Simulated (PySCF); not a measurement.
C4H7O2S (doublet state).
Z-matrix (Å and degrees, GFN2-xTB geometry), rows numbered from 1:
```
C 
C   1  1.4957
S   2  1.6315  1  122.46
O   2  1.3197  1  112.97  3  -179.24
C   4  1.4676  2  119.05  1  -177.74
C   5  1.4664  4  112.57  2    80.19
O   6  1.3587  5  121.58  4    77.03
H   1  1.0897  2  109.18  3    76.06
H   1  1.0872  2  110.37  3  -164.16
H   1  1.0870  2  109.98  3   -42.09
H   5  1.0942  4  102.82  2  -158.88
H   5  1.0944  4  107.29  2   -41.75
H   6  1.0739  5  121.99  4   -82.04
H   7  0.9658  6  110.15  5    11.41
```

The hyperfine couplings belong to this conformer and change with its torsions.

Identity: `CC(=S)OC[CH]O` [radical].

Method used: PySCF, UKS B3LYP, pcH-1 on C H O S, non-relativistic, mean-field spin-orbit, GIAO. The structure is a single GFN2-xTB conformer in the gas phase; no vibrational or solvent corrections. GFN2-xTB frequencies show an imaginary mode (42i cm⁻¹), so this geometry is no minimum at that level. The geometry wasn't refined by DFT: couplings that depend on bond lengths, twists or pyramidal angles can differ widely from those at the functional's own minimum. Stability of the SCF solution: not tested.

Computed for the main isotopes (class means, splittings of 0.05 mT or more): g = 2.0028; H13 1H -50.8 MHz (1.81 mT); H11/H12 1H +15.6 MHz (0.56 mT); H14 1H -13.8 MHz (0.49 mT); 12 first-order lines, 3.42 mT wide.

Problem. What changes when 1H at H14 is replaced by 2H?

Solution. The spin density stays the same (vibrational effects aside), so a scales with the nuclear g factor: 0.85744/5.58569 = 0.1535, so a goes from -13.8 to -2.1 MHz (0.076 mT). The spin goes from 1/2 to 1, so the 1:1 doublet becomes a 1:1:1 triplet. The spectrum then has 18 first-order lines over 3.08 mT.

| offset from centre (mT) | relative intensity |
| --- | --- |
| -1.54 | 1 |
| -1.46 | 1 |
| -1.39 | 1 |
| -0.98 | 2 |
| -0.91 | 2 |
| -0.83 | 2 |
| -0.43 | 1 |
| -0.35 | 1 |
| -0.27 | 1 |
| +0.27 | 1 |
| +0.35 | 1 |
| +0.43 | 1 |
| +0.83 | 2 |
| +0.91 | 2 |
| +0.98 | 2 |
| +1.39 | 1 |
| +1.46 | 1 |
| +1.54 | 1 |

Problem. Where do the 13C satellites of C6 appear, and how strong are they?

Solution. a = +108.0 MHz, or 3.85 mT in magnitude, and I = 1/2, so to first order each main line has two satellites, at ±1.93 mT. The isotope's abundance is about 1.07 %, shared among 2 lines, so each has 0.54 % of the main line's intensity.

Problem. Where do the 17O satellites of O4 appear, and how strong are they?

Solution. a = -56.2 MHz, or 2.00 mT in magnitude, and I = 5/2, so to first order each main line has six satellites, at ±1.00, ±3.01, ±5.01 mT. The isotope's abundance is about 0.038 %, shared among 6 lines, so each has 0.0063 % of the main line's intensity. At 340 mT second-order shifts move them to lower field by up to 0.05 mT.

Problem. Give position and intensity of the satellites from 17O at O7.

Solution. a = -23.1 MHz, or 0.82 mT in magnitude, and I = 5/2, so to first order each main line has six satellites, at ±0.41, ±1.24, ±2.06 mT. The isotope's abundance is about 0.038 %, shared among 6 lines, so each has 0.0063 % of the main line's intensity.

Class means assume fast exchange of nuclei equivalent by connectivity; if that motion is slow, each nucleus keeps its own coupling.

Run time: the PySCF run behind this (14 atoms in its input) took 80 s of wall time on one thread of Arm Neoverse V1, with a peak memory of 0.91 GiB. The host was shared, so the time is rough.
